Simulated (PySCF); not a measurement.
In(H)2(Me)(OH2) (CH₇InO), SMILES O.[CH3][InH2] (of its parts, which are bonded in the computed structure), neutral, multiplicity 1.

Coordinates come from a PBE-D3(BJ)/def2-SVP optimisation. The def2 effective core potentials stand for the cores of In; spin–orbit coupling is left out.

The numbers are results of C-PCM-M06-2X/def2-SVP in PySCF, not measurements.

The values are the electrostatic part of the solvation free energy, E(continuum) − E(gas) at the gas-phase geometry, in a cavity of scaled van der Waals radii (PySCF's table); cavitation and dispersion terms are not included. A continuum can't describe solvent molecules that bind to the metal. In vacuum the orbital gap is 8.15 eV. The dipole moment in vacuum is 3.10 D.

Computed values in water (ε = 78.36), toluene (ε = 2.37), ethanol (ε = 24.85):
```
solvent      ε  ΔG(elec) (kcal/mol)  dipole (D)  gap (eV)
-------  -----  -------------------  ----------  --------
water    78.36                -10.0        3.56      8.65
toluene   2.37                 -5.6        3.36      8.45
ethanol  24.85                 -9.7        3.55      8.64
```
